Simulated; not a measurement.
Polarisabilities and homonuclear dispersion coefficients (atomic units). All-electron calculation, scalar-relativistic Kohn-Sham, LB94 model potential, spin-polarised, spherical densities, finite nucleus; open shells are filled with parallel spins first (spin-orbit coupling, left out, can overturn this in heavy ions); Fermi nuclear charge, rms radius of each element as measured or else 0.836 A^(1/3) + 0.57 fm. Program: a radial shooting solver on a logarithmic mesh with Libxc functionals. Response by self-consistent Sternheimer equations with the Hartree and adiabatic LDA kernel, the relativistic mass of each level held fixed and spin-orbit coupling left out. For heavy and open-shell atoms this level of theory can miss by tens of per cent. "Uncoupled" leaves out the induced potential. Quadrupole and octupole values are given only where no p, d or f shell is open.

species  configuration  alpha1 (bohr^3)  alpha1, uncoupled     C6  recommended alpha1
Es+      [Rn] 5f11 7s1            37.51              63.57  314.0                   -
Zr3+          [Kr] 4d1            5.391              7.858  22.63                   -
Re2+     [Xe] 4f14 5d5            11.67              17.45  73.14                   -
Bi            [Hg] 6p3            49.07              73.35  570.2            48 +/- 4
Bk        [Rn] 5f9 7s2            91.98              167.5   1217          125 +/- 25
Pd+           [Kr] 4d9            10.63              16.82  64.88                   -
Hg3+     [Xe] 4f14 5d9            5.568              8.966  32.65                   -

Recommended values: Schwerdtfeger and Nagle, table of static dipole polarisabilities (2023 update), measured or computed.

Timing: 7 timed runs behind this took 0.73 to 2.2 s of wall time each (median 1.3 s), on one thread (processor not recorded).
